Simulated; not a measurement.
H3AlCl3N, triplet, at a GFN2-xTB geometry (such geometries of metal compounds can be far from the true shape) (a higher spin typed on purpose: for a closed-shell molecule this is an excited state); CCSD(T)/STO-3G run with an electronic-structure code.

The program was given this input:
Input:
```yaml
crystal:
  periodic: [false, false, false]
  atoms:
    - {symbol: Al, position_ang: [0.44995429, 0.59677202, -0.08863490]}
    - {symbol: Cl, position_ang: [2.38441460, -0.05748268, 0.40984578]}
    - {symbol: Cl, position_ang: [-0.93904492, -0.57811411, 1.26390162]}
    - {symbol: Cl, position_ang: [-1.91807668, 0.92714253, -0.65788456]}
    - {symbol: N, position_ang: [0.22167106, -1.18354875, -1.54703888]}
    - {symbol: H, position_ang: [-0.72345326, -1.33971007, -1.88885281]}
    - {symbol: H, position_ang: [0.52244395, -2.02105922, -1.05035149]}
    - {symbol: H, position_ang: [0.83592499, -1.06870318, -2.34893809]}
basis:
  gaussian:
    orbitals: STO-3G
magnetization: {spin_polarized: true, initial_magnetization: 2}
correlation: {method: ccsd_t}
```

Output, abridged:

```
Functional definition: HF
500 factors; integrals over basis functions are off by at most 2.9e-5 eV
mean field evaluation 1: about -45115.7941 eV, gradient 1.9e1 eV
mean field evaluation 2: about -45115.9043 eV, gradient 1.9e1 eV
mean field evaluation 4: about -45125.2001 eV, gradient 8.5e0 eV
mean field evaluation 8: about -45125.9085 eV, gradient 1.2e-1 eV
mean field evaluation 16: about -45122.8228 eV, gradient 2.0e1 eV
mean field evaluation 32: about -45122.8171 eV, gradient 5.0e0 eV
mean field evaluation 64: about -45124.2678 eV, gradient 4.0e-1 eV
mean field evaluation 96: about -45125.8994 eV, gradient 3.4e-1 eV
mean field evaluation 128: about -45123.7940 eV, gradient 1.4e0 eV
mean field evaluation 160: about -45119.4854 eV, gradient 1.0e1 eV
mean field evaluation 192: about -45118.9142 eV, gradient 2.9e-1 eV
mean field evaluation 224: about -45119.0902 eV, gradient 7.1e0 eV
mean field evaluation 256: about -45116.8475 eV, gradient 1.2e0 eV
mean field -45125.90944880 eV, -1658.3465848033 hartree, gradient 1.7e-6 eV, S^2 2.003670; 6 other end points of the search recorded, 0 dependent functions left out
determinant -45125.90944880 eV, -1658.3465848033 hartree, with singles and doubles -45128.65273590 eV, -1658.4473987449 hartree
determinant -45124.42159801 eV, -1658.2919072953 hartree, with singles and doubles -45127.00851115 eV, -1658.3869745999 hartree
determinant -45124.04023034 eV, -1658.2778922921 hartree, with singles and doubles -45126.69819445 eV, -1658.3755706713 hartree
21 core orbitals not correlated
reference -45125.90944880 eV, -1658.3465848033 hartree; 17, 15 occupied and 6, 8 virtual orbitals, 500 factors
second order -2.05986856 eV of doubles, -0.00000000 eV of singles
cycle   1  -2.74332066 eV  change   -3.4e-5 eV  update   6.5e-4
cycle   2  -2.74325996 eV  change    6.1e-5 eV  update   4.3e-4
cycle   3  -2.74320213 eV  change    5.8e-5 eV  update   2.0e-4
cycle   4  -2.74317010 eV  change    3.2e-5 eV  update   1.0e-4
cycle   5  -2.74322144 eV  change   -5.1e-5 eV  update   4.6e-5
cycle   6  -2.74329283 eV  change   -7.1e-5 eV  update   2.9e-5
cycle   7  -2.74328879 eV  change    4.0e-6 eV  update   1.6e-5
perturbative correction -0.04569117 eV, -0.0016791195 hartree
Total energy: -45128.69842876 eV, -1658.4490779264 hartree
```
